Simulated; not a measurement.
Species: BeCl$_{2}$, charge 0, multiplicity 1. SMILES: [Cl][Be][Cl]
Coordinates optimised at B3LYP-D3(BJ)/def2-TZVP:
```xyz
3

Be     0.0000     0.0000     0.0000
Cl     0.0000     0.0000    -1.8041
Cl     0.0000     0.0000     1.8041
```

Wanted: atomisation energy, in kcal/mol. Terms: atomisation electronic, to ground-state atoms; UHF or UKS for open shells; six Cartesian d functions in 6-31G* and its kin unless marked 5d; no spin-orbit coupling; non-relativistic; no dispersion term unless named. Ab initio and DFT rows: single points at B3LYP-D3(BJ) geometries.

```csv
species,coefficient,"E at B3LYP/6-31G*, Eh","E at wB97X-V/def2-TZVPD, Eh"
[Cl][Be][Cl],-1,-935.29555,-935.17894
Be atom,+1,-14.66844,-14.66188
Cl atom,+2,-460.13624,-460.08005
```

 1 Eh = 627.5095 kcal/mol.

Question: Work the quantity out at each level.

Answer: 
- B3LYP/6-31G*: the sum of coefficient times E is 0.35463 Eh, or 222.53 kcal/mol. Result: 222.5 kcal/mol.
- wB97X-V/def2-TZVPD: the sum of coefficient times E is 0.35696 Eh, or 224.00 kcal/mol. Result: 224.0 kcal/mol.
